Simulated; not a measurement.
Computed with an electronic-structure code on PBE0-D4/def2-TZVP structures; ΔE is electronic, products minus reactants. CBS: MP2 limit from def2 TZ/QZ plus the TZ coupled-cluster correction, frozen cores. This one scheme is used for every species. DFT in def2-TZVPP. Each species was taken in one conformer, which may not be the lowest.

`O[SiH2][SiH2]O` + `CC[SiH2]F` → `O[SiH2][SiH3]` + `CC[SiH](O)F`  (redistribution)

```tsv
species	CAM-B3LYP energy (Eh)
`O[SiH2][SiH2]O`	-733.17613
`CC[SiH2]F`	-469.85172
`O[SiH2][SiH3]`	-657.88691
`CC[SiH](O)F`	-545.15443
```

Question: Work out ΔE.

Answer: ΔE = (-657.88691) + (-545.15443) − (-733.17613) − (-469.85172) = -0.01349 Eh = -35.4 kJ/mol. CCSD(T)/CBS gives -36.1 kJ/mol.

Largest T1 diagnostic among the species: 0.012.

Leaving LDA and LC-ωPBE aside and taking each functional with its dispersion term where it has one, the values, not all of them listed here, spread over 4.7 kJ/mol, from B97M-V to BLYP-D4.

Wall-clock times of runs on species here: PBE0-D4/def2-TZVP vibrational analysis (4 runs), 80 s to 3 min each. They ran on 2 to 4 threads of AMD EPYC 7R13 or Arm Neoverse V1 (where recorded), plus one NVIDIA H100 GPU for one of the runs. Some shared hosts and GPUs; development build.
